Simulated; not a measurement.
**Nudged elastic band run: Si, charge +1**

The input (input.yaml):

```yaml
crystal:
  lattice:
    - [10.86, 0.0, 0.0]
    - [0.0, 10.86, 0.0]
    - [0.0, 0.0, 10.86]
  atoms:
    - { symbol: Si, position: [0.50044285, -0.00046088, -0.00042885] }
    - { symbol: Si, position: [0.62556327, 0.12460496, 0.12531563] }
    - { symbol: Si, position: [0.75002139, 0.24938019, 0.00052371] }
    - { symbol: Si, position: [0.87522335, 0.37455193, 0.12524122] }
    - { symbol: Si, position: [0.75111331, -0.00046134, 0.25037089] }
    - { symbol: Si, position: [0.87674364, 0.1238531, 0.37473897] }
    - { symbol: Si, position: [0.00041151, -0.00081032, 2.505e-05] }
    - { symbol: Si, position: [0.12425854, 0.12358223, 0.12630036] }
    - { symbol: Si, position: [0.24938834, 0.24884884, 0.00105609] }
    - { symbol: Si, position: [0.37627489, 0.37580335, 0.12591942] }
    - { symbol: Si, position: [0.50005763, 0.4999555, 0.00016957] }
    - { symbol: Si, position: [0.62431891, 0.62356556, 0.12671513] }
    - { symbol: Si, position: [0.74938416, 0.74903354, 0.00098095] }
    - { symbol: Si, position: [0.87675284, 0.87516733, 0.12606206] }
    - { symbol: Si, position: [0.25187129, -0.00165578, 0.25161089] }
    - { symbol: Si, position: [0.37541358, 0.12575459, 0.3750026] }
    - { symbol: Si, position: [0.50046433, 0.25040973, 0.2503445] }
    - { symbol: Si, position: [0.62466505, 0.3761606, 0.3746245] }
    - { symbol: Si, position: [0.75090158, 0.50015618, 0.25104666] }
    - { symbol: Si, position: [0.87606862, 0.62516104, 0.37631406] }
    - { symbol: Si, position: [0.4981628, -0.00223316, 0.49834146] }
    - { symbol: Si, position: [0.62433986, 0.12320247, 0.62634223] }
    - { symbol: Si, position: [0.74939323, 0.24893292, 0.50088904] }
    - { symbol: Si, position: [0.87572405, 0.37496916, 0.625771] }
    - { symbol: Si, position: [0.75091325, -0.00112883, 0.74976465] }
    - { symbol: Si, position: [0.87524416, 0.12469148, 0.8753327] }
    - { symbol: Si, position: [-4.782e-05, 0.49945994, 0.00035112] }
    - { symbol: Si, position: [0.12509144, 0.62473024, 0.12523865] }
    - { symbol: Si, position: [0.25012809, 0.74945049, 0.0004157] }
    - { symbol: Si, position: [0.37537694, 0.87488633, 0.12422234] }
    - { symbol: Si, position: [0.000417, 0.24985435, 0.2507007] }
    - { symbol: Si, position: [0.12533313, 0.37479754, 0.37611507] }
    - { symbol: Si, position: [0.24878982, 0.50199533, 0.25290724] }
    - { symbol: Si, position: [0.37258803, 0.62901912, 0.37770031] }
    - { symbol: Si, position: [0.49814976, 0.75158083, 0.25220794] }
    - { symbol: Si, position: [0.62624187, 0.87472135, 0.37521748] }
    - { symbol: Si, position: [0.00322717, -0.00342442, 0.501066] }
    - { symbol: Si, position: [0.12509503, 0.12469327, 0.62522608] }
    - { symbol: Si, position: [0.25010468, 0.24949562, 0.50044764] }
    - { symbol: Si, position: [0.37458499, 0.3745632, 0.62529843] }
    - { symbol: Si, position: [0.49714524, 0.50228435, 0.50179617] }
    - { symbol: Si, position: [0.62543913, 0.62458736, 0.62535661] }
    - { symbol: Si, position: [0.750183, 0.74944637, 0.50044375] }
    - { symbol: Si, position: [0.87605868, 0.87356694, 0.62475969] }
    - { symbol: Si, position: [0.24879857, -0.00296632, 0.74794894] }
    - { symbol: Si, position: [0.37630863, 0.12397979, 0.87413741] }
    - { symbol: Si, position: [0.50010249, 0.24972867, 0.75000008] }
    - { symbol: Si, position: [0.62559986, 0.37458828, 0.87535284] }
    - { symbol: Si, position: [0.75044715, 0.49950522, 0.7504897] }
    - { symbol: Si, position: [0.87579997, 0.62420951, 0.87495303] }
    - { symbol: Si, position: [0.00328256, 0.74890279, 0.25339705] }
    - { symbol: Si, position: [0.13189644, 0.87159399, 0.37841581], spin: 0.06 }
    - { symbol: Si, position: [0.00173843, 0.50094528, 0.5006709] }
    - { symbol: Si, position: [0.12908356, 0.62667399, 0.6231049], spin: 0.14 }
    - { symbol: Si, position: [0.37248063, 0.87224838, 0.62076344] }
    - { symbol: Si, position: [-2.586e-05, 0.24961714, 0.75047554] }
    - { symbol: Si, position: [0.12466078, 0.37465836, 0.87530172] }
    - { symbol: Si, position: [0.25021455, 0.50001991, 0.7498684] }
    - { symbol: Si, position: [0.37458154, 0.62464933, 0.87528515] }
    - { symbol: Si, position: [0.49710163, 0.74820354, 0.74756892] }
    - { symbol: Si, position: [0.62464837, 0.87531306, 0.87375302] }
    - { symbol: Si, position: [0.00183259, 0.74922984, 0.74886827] }
    - { symbol: Si, position: [0.12535305, 0.87376644, 0.87510221] }
magnetization:
  spin_polarized: true
total_charge: 1
basis:
  ecutwfc: 420.0
kpoints:
  mp_grid: { grid: [1, 1, 1] }
hamiltonian:
  xc: pbe
  pseudopotentials: { kind: paw, paw: { folder: soft_1 } }
scf:
  occupations: { method: fermi_dirac, width: 0.02 }
  lower_state_search: "off"
neb:
  images: 7
  f_tol: 0.03
  initial_path: idpp
  max_iterations: 20
  optimiser: fire
  final_atoms:
    - { symbol: Si, position: [0.50083274, -0.00158474, 0.0005711] }
    - { symbol: Si, position: [0.62510045, 0.12398586, 0.12489955] }
    - { symbol: Si, position: [0.75015204, 0.24984796, -0.00015204] }
    - { symbol: Si, position: [0.87601414, 0.37489955, 0.12489955] }
    - { symbol: Si, position: [0.7494289, -0.00158474, 0.24916726] }
    - { symbol: Si, position: [0.87406523, 0.12593477, 0.37586116] }
    - { symbol: Si, position: [-3.621e-05, 3.621e-05, -0.00018087] }
    - { symbol: Si, position: [0.12542907, 0.12451817, 0.12552711] }
    - { symbol: Si, position: [0.24892616, 0.25106656, 0.00106656] }
    - { symbol: Si, position: [0.3771323, 0.37658634, 0.12658634] }
    - { symbol: Si, position: [0.50029457, 0.49970543, -0.00136745] }
    - { symbol: Si, position: [0.62341366, 0.6228677, 0.12658634] }
    - { symbol: Si, position: [0.74893344, 0.75107384, 0.00106656] }
    - { symbol: Si, position: [0.87548183, 0.87457093, 0.12552711] }
    - { symbol: Si, position: [0.25020831, -0.00051455, 0.25111357] }
    - { symbol: Si, position: [0.37482325, 0.12511818, 0.37517675] }
    - { symbol: Si, position: [0.50029457, 0.24863255, 0.24970543] }
    - { symbol: Si, position: [0.62341366, 0.37658634, 0.3728677] }
    - { symbol: Si, position: [0.75136745, 0.49970543, 0.24970543] }
    - { symbol: Si, position: [0.87488182, 0.62517675, 0.37517675] }
    - { symbol: Si, position: [0.49888643, -0.00051455, 0.49979169] }
    - { symbol: Si, position: [0.62447289, 0.12451817, 0.62457093] }
    - { symbol: Si, position: [0.74893344, 0.25106656, 0.50107384] }
    - { symbol: Si, position: [0.87548183, 0.37552711, 0.62457093] }
    - { symbol: Si, position: [0.75018087, 3.621e-05, 0.75003621] }
    - { symbol: Si, position: [0.87471466, 0.12528534, 0.87528534] }
    - { symbol: Si, position: [0.00158474, 0.49916726, 0.0005711] }
    - { symbol: Si, position: [0.1278763, 0.62630377, 0.12822055] }
    - { symbol: Si, position: [0.24993359, 0.75006641, -0.00010484] }
    - { symbol: Si, position: [0.37369623, 0.8721237, 0.12822055] }
    - { symbol: Si, position: [0.00158474, 0.2505711, 0.24916726] }
    - { symbol: Si, position: [0.1278763, 0.37822055, 0.37630377] }
    - { symbol: Si, position: [0.25564835, 0.5022936, 0.2522936] }
    - { symbol: Si, position: [0.25286071, 0.74713929, 0.49713929] }
    - { symbol: Si, position: [0.4977064, 0.74435165, 0.2522936] }
    - { symbol: Si, position: [0.62177945, 0.8721237, 0.37630377] }
    - { symbol: Si, position: [0.0001044, -0.0001044, 0.50046856] }
    - { symbol: Si, position: [0.12467468, 0.12500737, 0.62532532] }
    - { symbol: Si, position: [0.24993359, 0.24989516, 0.50006641] }
    - { symbol: Si, position: [0.37369623, 0.37822055, 0.6221237] }
    - { symbol: Si, position: [0.4977064, 0.5022936, 0.49435165] }
    - { symbol: Si, position: [0.62177945, 0.62630377, 0.6221237] }
    - { symbol: Si, position: [0.75010484, 0.75006641, 0.50006641] }
    - { symbol: Si, position: [0.87499263, 0.87532532, 0.62532532] }
    - { symbol: Si, position: [0.24953144, -0.0001044, 0.7498956] }
    - { symbol: Si, position: [0.37413884, 0.12593477, 0.87593477] }
    - { symbol: Si, position: [0.50083274, 0.2505711, 0.74841526] }
    - { symbol: Si, position: [0.62510045, 0.37489955, 0.87398586] }
    - { symbol: Si, position: [0.7494289, 0.49916726, 0.74841526] }
    - { symbol: Si, position: [0.87406523, 0.62586116, 0.87593477] }
    - { symbol: Si, position: [0.00051455, 0.74979169, 0.25111357] }
    - { symbol: Si, position: [0.12586548, 0.87413452, 0.37578705] }
    - { symbol: Si, position: [0.00051455, 0.50111357, 0.49979169] }
    - { symbol: Si, position: [0.12586548, 0.62578705, 0.62413452] }
    - { symbol: Si, position: [0.37421295, 0.87413452, 0.62413452] }
    - { symbol: Si, position: [-3.621e-05, 0.24981913, 0.75003621] }
    - { symbol: Si, position: [0.12542907, 0.37552711, 0.87451817] }
    - { symbol: Si, position: [0.25020831, 0.50111357, 0.74948545] }
    - { symbol: Si, position: [0.37482325, 0.62517675, 0.87511818] }
    - { symbol: Si, position: [0.49888643, 0.74979169, 0.74948545] }
    - { symbol: Si, position: [0.62447289, 0.87457093, 0.87451817] }
    - { symbol: Si, position: [0.0001044, 0.75046856, 0.7498956] }
    - { symbol: Si, position: [0.12467468, 0.87532532, 0.87500737] }
  order_check: false
```

Launched with:

```bash
$ dft run input.yaml --threads 4 --pin off --max-ram 10240MiB --backend cpu --events-out ev --progress --plain --runs-dir out
```

Output, in part (warnings, iteration lines):

```
NEB end point (image 0): max|allowed force component| = 5.930e-3 eV/Å (the criterion of neb.relax_end_points is 1.000e-2)
NEB end point (image 8): max|allowed force component| = 2.306e-2 eV/Å (the criterion of neb.relax_end_points is 1.000e-2)
NEB iter   1: max|band force component| = 7.417e-1 eV/Å  barrier→ = 0.8879 eV  barrier← = 0.8874 eV  Δτ_max = 0.0143 Å  (219 SCF iters)
NEB iter   2: max|band force component| = 6.517e-1 eV/Å  barrier→ = 0.8458 eV  barrier← = 0.8452 eV  Δτ_max = 0.0270 Å  (90 SCF iters)
NEB iter   3: max|band force component| = 4.929e-1 eV/Å  barrier→ = 0.7792 eV  barrier← = 0.7786 eV  CI = image 4  Δτ_max = 0.0369 Å  (95 SCF iters)
NEB iter   4: max|band force component| = 3.942e-1 eV/Å  barrier→ = 0.6991 eV  barrier← = 0.6985 eV  CI = image 4  Δτ_max = 0.0424 Å  (84 SCF iters)
NEB iter   5: max|band force component| = 3.032e-1 eV/Å  barrier→ = 0.6031 eV  barrier← = 0.6025 eV  CI = image 4  Δτ_max = 0.0063 Å  (87 SCF iters)
NEB iter   6: max|band force component| = 2.968e-1 eV/Å  barrier→ = 0.5790 eV  barrier← = 0.5784 eV  CI = image 4  Δτ_max = 0.0124 Å  (69 SCF iters)
NEB iter   7: max|band force component| = 2.779e-1 eV/Å  barrier→ = 0.5394 eV  barrier← = 0.5388 eV  CI = image 4  Δτ_max = 0.0181 Å  (74 SCF iters)
NEB iter   8: max|band force component| = 2.437e-1 eV/Å  barrier→ = 0.4943 eV  barrier← = 0.4938 eV  CI = image 4  Δτ_max = 0.0227 Å  (76 SCF iters)
[... lines left out ...]
Error: NEB band did not converge after 20 iterations: max|band force component| = 6.53e-2 eV/Å (threshold 3.0e-2); raise `neb.max_iterations` in a new run, which can start from the last band evaluated (`neb.initial_path`, with `crystal.atoms` and `neb.final_atoms` set to its first and last images), …
```

It did not converge within its limit. The band didn't meet its force threshold, so its energies are provisional: the largest band force was still 0.07 eV/Å, and over the last iterations the top stayed at 0.34 eV. Limits of this set-up: coarse k mesh, a typed lattice constant that wasn't relaxed here, charged cell in a uniform background, uncorrected.

Final band (atoms are numbered from 1 in the order of the input):

```csv
image,path coordinate (Å),energy (eV),Si33–Si34 (Å),Si34–Si35 (Å),Si34–Si41 (Å)
0,0.00,0.00,2.36,2.34,2.35
1,0.33,0.03,2.36,2.40,2.39
2,0.67,0.14,2.41,2.47,2.45
3,1.00,0.28,2.52,2.57,2.54
4,1.35,0.34,2.69,2.77,2.70
5,1.70,0.28,2.93,3.09,2.96
6,2.05,0.13,3.20,3.40,3.24
7,2.39,0.03,3.50,3.62,3.53
8,2.74,0.00,3.76,3.76,3.76
```

The run took 41 min on 4 threads of Arm Neoverse V2 (shared host), peak memory 6 GiB.
